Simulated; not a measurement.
Cost and result up the ladder for the cluster Si2N4 (the lowest singlet isomer of a short search) (6 atoms). The state is a singlet with charge 0. Geometry: r2SCAN-D4/def2-SVP.

| atom | x (Å) | y (Å) | z (Å) |
| --- | --- | --- | --- |
| Si1 | -0.6153 | 1.7646 | 0.1524 |
| Si2 | 1.7755 | -0.2547 | -0.5464 |
| N3 | 0.8281 | 1.0778 | -0.2813 |
| N4 | -1.5044 | -0.0811 | 0.4696 |
| N5 | -0.7286 | -0.9483 | 0.2474 |
| N6 | 0.2447 | -1.5584 | -0.0418 |

The program on 2 threads of Arm Neoverse V2 on a shared host. Times are rough, and most runs start from the orbitals of an earlier one. No level here is sound enough to serve as a yardstick. Binding counts from free atoms at the same level (Si triplet, N quartet; other spins of the atoms weren't run), without zero-point energy or a counterpoise term.

B3LYP takes the VWN-RPA correlation. HSE06 is defined as in plane-wave codes, on full-range PBE exchange. Correlated methods freeze 14 core orbitals. The structure comes from a short search, and lower isomers may exist.

Run but left out: HF/STO-3G, BHLYP-D4/def2-TZVP, B2PLYP/def2-TZVP (restricted singlet, unstable in another Hartree–Fock run and untested here).

Correlated methods converge slowly with the basis.

```tsv
level	functions	wall time	binding energy per atom (eV)	remarks
PBE-D4/def2-SVP	92	1.1 s	4.45	restricted SCF unstable in HF
LDA (SPW92)/def2-TZVP	198	1.5 s	5.10	restricted SCF unstable in HF
PBE0-D4/def2-SVP	92	1.5 s	4.05	restricted SCF unstable in HF
PBE-D4/def2-TZVP	198	2.5 s	4.44	–
MP2/def2-TZVP	198	3.2 s	4.08	restricted SCF unstable in HF
B3LYP-D4/def2-TZVP	198	3.5 s	4.10	restricted SCF unstable in HF
PBE0-D4/def2-TZVP	198	3.8 s	4.06	restricted SCF unstable in HF
HSE06-D4/def2-TZVP	198	3.9 s	4.07	restricted SCF unstable in HF
PBE-D4/def2-TZVPD	234	4 s	4.44	restricted SCF unstable in HF
r2SCAN-D4/def2-TZVP (with forces)	198	6 s	4.02	restricted SCF unstable in HF
RPA@PBE/def2-TZVP	198	6 s	3.64	–
B97M-V/def2-TZVP	198	9.5 s	4.07	restricted SCF unstable in HF
ωB97M-V/def2-TZVP	198	11 s	4.07	restricted SCF unstable in HF
CCSD(T)/def2-TZVPP	208	1.7 min	3.75	large T1 (0.021), restricted SCF unstable
```
